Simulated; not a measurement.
The cadmium ion Cd6+, configuration [Kr] 4d6. All-electron calculation, scalar-relativistic Kohn-Sham, SCAN, spin-unpolarised, spherical densities, finite nucleus; meta-GGA in the generalised Kohn-Sham scheme; Fermi nuclear charge, rms radius 4.6087 fm. Program: a radial shooting solver on a logarithmic mesh with Libxc functionals.

Normalised radial functions P(r) = r R(r), r in bohr:

| r | 2p | 3p | 3d |
|---|---|---|---|
| 0.001999 | 0.0150 | 0.0068 | 0.0000 |
| 0.002582 | 0.0236 | 0.0107 | 0.0001 |
| 0.003336 | 0.0372 | 0.0169 | 0.0001 |
| 0.004343 | 0.0593 | 0.0270 | 0.0003 |
| 0.00561 | 0.0931 | 0.0423 | 0.0006 |
| 0.007247 | 0.1452 | 0.0659 | 0.0012 |
| 0.009362 | 0.2247 | 0.1019 | 0.0024 |
| 0.01219 | 0.3481 | 0.1577 | 0.0051 |
| 0.01575 | 0.5235 | 0.2364 | 0.0101 |
| 0.02034 | 0.7700 | 0.3460 | 0.0201 |
| 0.02649 | 1.1118 | 0.4952 | 0.0398 |
| 0.03421 | 1.5278 | 0.6706 | 0.0756 |
| 0.0442 | 1.9999 | 0.8548 | 0.1394 |
| 0.05709 | 2.4590 | 1.0004 | 0.2473 |
| 0.07434 | 2.8001 | 1.0277 | 0.4251 |
| 0.09603 | 2.8646 | 0.8375 | 0.6756 |
| 0.124 | 2.5758 | 0.3645 | 0.9981 |
| 0.1615 | 1.9464 | -0.3889 | 1.3626 |
| 0.2086 | 1.2066 | -1.1809 | 1.6507 |
| 0.2695 | 0.5784 | -1.7362 | 1.7602 |
| 0.3482 | 0.2024 | -1.8070 | 1.6099 |
| 0.4533 | 0.0448 | -1.3879 | 1.2106 |
| 0.5856 | 0.0061 | -0.7917 | 0.7340 |
| 0.7564 | 0.0004 | -0.3216 | 0.3413 |
| 0.985 | 0.0000 | -0.0850 | 0.1122 |
| 1.272 | 0.0000 | -0.0143 | 0.0256 |
| 1.644 | 0.0000 | -0.0013 | 0.0034 |
| 2.123 | 0.0000 | -0.0001 | 0.0002 |
| 2.765 | 0.0000 | 0.0000 | 0.0000 |
| 3.571 | 0.0000 | 0.0000 | 0.0000 |

2p: eigenvalue -3650.2 eV, 0 radial nodes, <r> = 0.115 bohr, 90 % of the charge inside 0.187 bohr. 3p: eigenvalue -706.90 eV, 1 radial node at r = 0.142 bohr, <r> = 0.356 bohr, 90 % of the charge inside 0.535 bohr. 3d: eigenvalue -495.43 eV, 0 radial nodes, <r> = 0.334 bohr, 90 % of the charge inside 0.528 bohr.

Run time: the run behind this needed 0.09 s of wall time on one thread of Arm Neoverse V2. The host was shared with other jobs, which can slow a run.
